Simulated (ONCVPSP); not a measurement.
PBE ONCV dataset for Fr, fully relativistic all-electron reference.

| Property | Result |
| --- | --- |
| Element | francium (Fr) |
| Generator | ONCVPSP 4.0.1 |
| Type | optimised norm-conserving Vanderbilt (ONCV) |
| Functional | PBE |
| Relativity | fully relativistic |
| Frozen core | [Xe] 4f14 5d10 |
| Valence charge | 9 |
| Reference configuration | 6s2 6p6 7s0.75 (charge +0.25) |
| Partial waves | 6s+7s: rc 3.30 bohr, ncon 3, nbas 6, qcut 3.9 1/bohr, 2 projectors; 6p: rc 2.85 bohr, ncon 3, nbas 7, qcut 4.9 1/bohr, 2 projectors, debl 2.7 Ha; d scattering state at 0.08 Ha: rc 2.85 bohr, ncon 4, nbas 7, qcut 3.9 1/bohr, local |
| Local potential | the d channel |
| Core correction | Teter function, fcfact 5, rcfact 1.5 |

Open shells are filled in proportion to 2j + 1.

In the d channel the program set the typed energies aside and used 0.050 Ha (j = l + 1/2; the other j can differ).

Calculated quality:

```json
{
  "Cutoffs needed": "6.7 Ha and 8.6 Ha (the cutoffs (Ha) at which the residual kinetic energy of the hardest occupied pseudo-wave falls to 1 and 0.1 mHa per electron)",
  "Ghost test": "no bound ghost flagged; no localised positive-energy state flagged",
  "Largest excitation error": "-30 meV (all-electron minus pseudo) for 6s2 6p5 7s1, out of 4 test configurations",
  "rms error of d²Exc/dni dnj": "7.99 mHa without and 1.82 mHa with the model core"
}
```

Generation and tests took about 4.5 s on one core of a shared server CPU.
